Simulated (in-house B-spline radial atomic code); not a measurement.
Inner-shell binding energies (edges) and X-ray emission energies of free atoms and ions, as differences of relaxed hole-state energies with first-order Breit, QED and recoil terms, without correlation or multiplet splittings, in NIST's listed ground configurations. For neutral atoms such line energies lie within some 1 to 5 eV of tabulated X-ray lines (up to 20 eV for the heaviest). K = 1s, L1 = 2s, M5 = 3d5/2, N7 = 4f7/2. A dash marks a subshell that is part filled or wasn't run, or a line left out. Computed with an all-electron radial atomic-structure program (B-spline basis): Dirac-Hartree-Fock, average of the configuration, finite nuclei.

```csv
ion,configuration,K edge (eV),L1 edge (eV),M5 edge (eV),M5-N7 (eV)
Bi,[Xe] 4f14 5d10 6s2 6p3,90529.6,16401.6,2589,2425.17
Po+,[Xe] 4f14 5d10 6s2 6p3,93111.6,16951.2,2697.79,2503.37
At2+,[Xe] 4f14 5d10 6s2 6p3,95747.5,17516,2810.43,2582.85
Rn3+,[Xe] 4f14 5d10 6s2 6p3,98432,18095.2,2926.71,2663.62
Fr4+,[Xe] 4f14 5d10 6s2 6p3,101174,18690.2,3046.45,2745.67
Ra5+,[Xe] 4f14 5d10 6s2 6p3,103971,19300.7,3169.58,2829
```

Cost: 30 timed runs behind this took 1.2 to 2 s of wall time each (median 1.6 s), on one thread (processor not recorded).
